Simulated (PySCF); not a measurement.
Intended: C2H7F2NOSn (SMILES C[N](C)[Sn]([OH])([F])[F]), singlet, geometry from GFN2-xTB (such geometries of metal compounds can be far from the true shape) (all electrons, no relativity), PySCF with CASSCF(6,7)/STO-3G.

PySCF was given this input:
```python
from pyscf import gto, scf, mcscf
import numpy

mol = gto.Mole()
mol.atom = '''
    C    -1.420958    2.154629    0.392950
    N    -1.380052    0.808316    0.877872
    C    -2.593515    0.094815    0.615419
    Sn    0.369373   -0.220556   -0.049221
    O     2.080780    0.808398    0.132723
    F     0.018514   -0.386339   -2.074409
    F     0.969028   -2.074111    0.574424
    H    -2.123362    2.698007    1.031975
    H    -1.766571    2.243495   -0.643227
    H    -0.440708    2.617529    0.500966
    H    -2.922143    0.146651   -0.429458
    H    -3.371596    0.550103    1.235569
    H    -2.483932   -0.946504    0.918689
    H     2.852724    0.240500    0.089293
'''
mol.basis = 'sto-3g'
mol.charge = 0
mol.spin = 0
mol.verbose = 4
mol.build()

mf = scf.RHF(mol)
mf.kernel()
mc = mcscf.CASSCF(mf, 7, 6)
mc.fix_spin_(ss=0.0)
mc.max_cycle_macro = 1
mc.kernel()
occ = numpy.linalg.eigvalsh(mc.fcisolver.make_rdm1(mc.ci, mc.ncas, mc.nelecas))[::-1]
ss = mc.fcisolver.spin_square(mc.ci, mc.ncas, mc.nelecas)[0]
print('natural occupations', occ.round(4), ' <S^2>', round(ss, 4))
```

Output, abridged:

```
CAS (3e+3e, 7o), ncore = 48, nvir = 9
max_cycle_macro = 1
max_cycle_micro = 4
conv_tol = 1e-07
conv_tol_grad = None
orbital rotation max_stepsize = 0.02
orbital rotation threshold for CI restart = 0.01
augmented hessian ah_max_cycle = 30
augmented hessian ah_conv_tol = 1e-12
augmented hessian ah_linear dependence = 1e-14
augmented hessian ah_level shift = 1e-08
augmented hessian ah_start_tol = 2.5
augmented hessian ah_start_cycle = 3
augmented hessian ah_grad_trust_region = 3
kf_trust_region = 3
kf_interval = 4
ci_response_space = 4
ci_grad_trust_region = 3
with_dep4 0
natorb = False
canonicalization = True
sorting_mo_energy = False
ao2mo_level = 2
internal_rotation = False
******** <class 'pyscf.fci.addons.SpinPenaltyFCISolver'> ********
max. cycles = 50
conv_tol = 1e-08
davidson only = True
linear dependence = 1e-12
level shift = 0.001
max iter space = 12
nroots = 1
pspace_size = 400
spin = None
CASCI E = -6365.83804227172  S^2 = 0.0000000
Set conv_tol_grad to 0.000316228
macro iter   1 ( 21 JK    4 micro), CASSCF E = -6365.85871815506  dE = -2.06758833e-02  S^2 = 0.0000000
               |grad[o]|=0.0414  |grad[c]|=0.0594  |ddm|=0.0374  |maxRot[o]|=0.252
1-step CASSCF not converged,   1 macro ( 21 JK   4 micro) steps
CASSCF canonicalization
Density matrix diagonal elements [1.96850575 1.97305121 1.95690267 0.04499322 0.01014013 0.02651488
 0.01989212]
CASSCF energy = -6365.85871815506
CASCI E = -6365.85871815506  E(CI) = -6.38263689498217  S^2 = 0.0000000
natural occupations [1.9777 1.9725 1.9501 0.053  0.0204 0.0201 0.0062]  <S^2> 0.0
```

Q: Why isn't this the intended calculation, and what should change?

A: max_cycle_macro is too small. The run doesn't converge: `1-step CASSCF not converged,   1 macro ( 21 JK   4 micro) steps`. Mend: leave the default.
```diff
 mc.fix_spin_(ss=0.0)
-mc.max_cycle_macro = 1
 mc.kernel()
```
The mended run converges to -6365.89653 Eh.
